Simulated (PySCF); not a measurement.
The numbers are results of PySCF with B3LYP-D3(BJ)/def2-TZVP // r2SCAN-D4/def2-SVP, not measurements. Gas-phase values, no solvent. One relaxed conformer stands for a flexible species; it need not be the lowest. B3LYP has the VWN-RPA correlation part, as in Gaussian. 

Reference species: [Ag(CO)(OH)] (neutral, multiplicity 1).

```json
{
  "HOMO": "-6.85 eV",
  "LUMO": "-2.58 eV",
  "coordination_number": "2",
  "HOMO–LUMO gap": "4.27 eV"
}
```

Changed species: [Ag(CO)(H)] (L = CO, X = H; the reference has L = CO, X = OH).

Question: Give the shifts of the HOMO, LUMO, coordination number and HOMO–LUMO gap.

Answer: the HOMO rises by 0.13 eV, to -6.72 eV; the LUMO falls by 0.06 eV, to -2.64 eV; the coordination number hardly moves; the HOMO–LUMO gap falls by 0.19 eV, to 4.08 eV.
